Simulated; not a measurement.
Consider the isomerisation: `[CH3][Zn][CH](F)S` → `C[CH](S)[Zn][F]`.

Computed with an electronic-structure code on PBE0-D4/def2-TZVP structures; ΔE is electronic, products minus reactants. CCSD(T)/CBS adds triple-zeta CCSD(T) − MP2 to the extrapolated MP2 energy (def2 sets, frozen cores). Scalar relativity is left out up to krypton. One conformer a species, not always the lowest.

`[CH3][Zn][CH](F)S`:

Cartesian coordinates in Å:
```
C 1.641 -0.448 1.372
Zn 0.357 -0.176 -0.049
C -0.989 0.145 -1.453
F -1.650 -1.027 -1.833
S -2.149 1.421 -0.955
H 2.474 0.253 1.278
H 1.179 -0.296 2.351
H 2.044 -1.463 1.341
H -0.544 0.560 -2.364
H -2.365 1.030 0.312
```

`C[CH](S)[Zn][F]`:

Cartesian coordinates in Å:
```
C -0.389 -0.591 1.149
C -0.176 -0.203 -0.308
S 1.401 -0.968 -0.841
Zn -0.031 1.702 -0.609
F 0.170 3.416 -0.914
H 0.401 -0.205 1.798
H -1.342 -0.204 1.517
H -0.404 -1.681 1.262
H -0.976 -0.632 -0.913
H 1.346 -0.634 -2.141
```

| species | CCSD(T)/CBS(def2) energy (Eh) |
| --- | --- |
| `[CH3][Zn][CH](F)S` | -2355.03671 |
| `C[CH](S)[Zn][F]` | -2355.09019 |

Problem. Work out ΔE.

Solution. ΔE = (-2355.09019) − (-2355.03671) = -0.05348 Eh = -140.4 kJ/mol.

Largest T1 diagnostic among the species: 0.015.

The D4 term adds −4.2 kJ/mol with B3LYP and −2.2 kJ/mol with PBE0; it sums over pairs of atoms, weighted by their polarisabilities, and B3LYP, whose exchange is more repulsive, gets the larger term. From PBE to PBE0 (25 % exact exchange), in def2-TZVPP and without D4, ΔE moves by −6.3 kJ/mol.

B3LYP here is the variant with VWN-RPA as its local correlation; programs differ in this.

Wall times of runs on species here (10 atoms): PBE0-D4/def2-TZVPP single point (2 runs), 4.4 to 12 s each on 2 to 4 threads; PBE0-D4/def2-TZVP relaxation (2 runs), 24 to 51 s each on 2 to 4 threads, plus one NVIDIA H100 GPU for one of the runs; PBE0-D4/def2-TZVP vibrational analysis, 2.4 min on 4 threads. They ran on AMD EPYC 7R13 or Intel Xeon Platinum 8488C. The hosts and some GPUs were shared, so the times are rough. The program was a development build.
